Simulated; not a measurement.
Md XII, 90 electrons, occupied as [Rn] 5f4. Method: non-relativistic Kohn-Sham, PBE, spin-polarised, spherical densities, point nucleus; open shells are filled with parallel spins first (spin-orbit coupling, left out, can overturn this in heavy ions); relativity is left out, which matters for an element this heavy; computed with a radial shooting solver on a logarithmic mesh with Libxc functionals.

Unscreened Slater integrals over Kohn-Sham orbitals (hartree). They are taken over the spin-up orbitals. Empty in this configuration: 6d.

| integral | value |
|---|---|
| F0(6p,6p) | 0.68362 |
| F2(6p,6p) | 0.37835 |
| F0(6p,6s) | 0.70166 |
| G1(6p,6s) | 0.49081 |
| F0(6p,5f) | 0.79765 |
| F2(6p,5f) | 0.32263 |
| G2(6p,5f) | 0.12889 |
| G4(6p,5f) | 0.11034 |
| F0(6p,5d) | 0.82045 |
| F2(6p,5d) | 0.29155 |
| G1(6p,5d) | 0.074576 |
| G3(6p,5d) | 0.077209 |
| F0(6p,6d) | 0.63946 |
| F2(6p,6d) | 0.34573 |
| G1(6p,6d) | 0.42512 |
| G3(6p,6d) | 0.27332 |
| F0(6s,6s) | 0.72190 |
| F0(6s,5f) | 0.83167 |
| G3(6s,5f) | 0.14157 |
| F0(6s,5d) | 0.85741 |
| G2(6s,5d) | 0.092954 |
| F0(6s,6d) | 0.65299 |
| G2(6s,6d) | 0.31782 |
| F0(5f,5f) | 1.1062 |
| F2(5f,5f) | 0.57394 |
| F4(5f,5f) | 0.38629 |
| F6(5f,5f) | 0.28848 |
| F0(5f,5d) | 1.1810 |
| F2(5f,5d) | 0.61027 |
| F4(5f,5d) | 0.41147 |
| G1(5f,5d) | 0.75786 |
| G3(5f,5d) | 0.48054 |
| G5(5f,5d) | 0.34787 |
| F0(5f,6d) | 0.72443 |
| F2(5f,6d) | 0.26176 |
| F4(5f,6d) | 0.14142 |
| G1(5f,6d) | 0.085177 |
| G3(5f,6d) | 0.084008 |
| G5(5f,6d) | 0.070580 |
| F0(5d,5d) | 1.2757 |
| F2(5d,5d) | 0.67904 |
| F4(5d,5d) | 0.46691 |
| F0(5d,6d) | 0.74222 |
| F2(5d,6d) | 0.23342 |
| F4(5d,6d) | 0.11632 |
| G0(5d,6d) | 0.045656 |
| G2(5d,6d) | 0.061588 |
| G4(5d,6d) | 0.054640 |
| F0(6d,6d) | 0.60516 |
| F2(6d,6d) | 0.33230 |
| F4(6d,6d) | 0.23106 |

Derived for the open shells (J is the average intra-shell exchange parameter used in DFT+U). 5f: F4/F2 = 0.673, F6/F2 = 0.503, J = (286 F2 + 195 F4 + 250 F6)/6435 = 0.04842 hartree.

Time and hardware: the calculation behind this needed 0.29 s of wall time on one thread (processor not recorded).
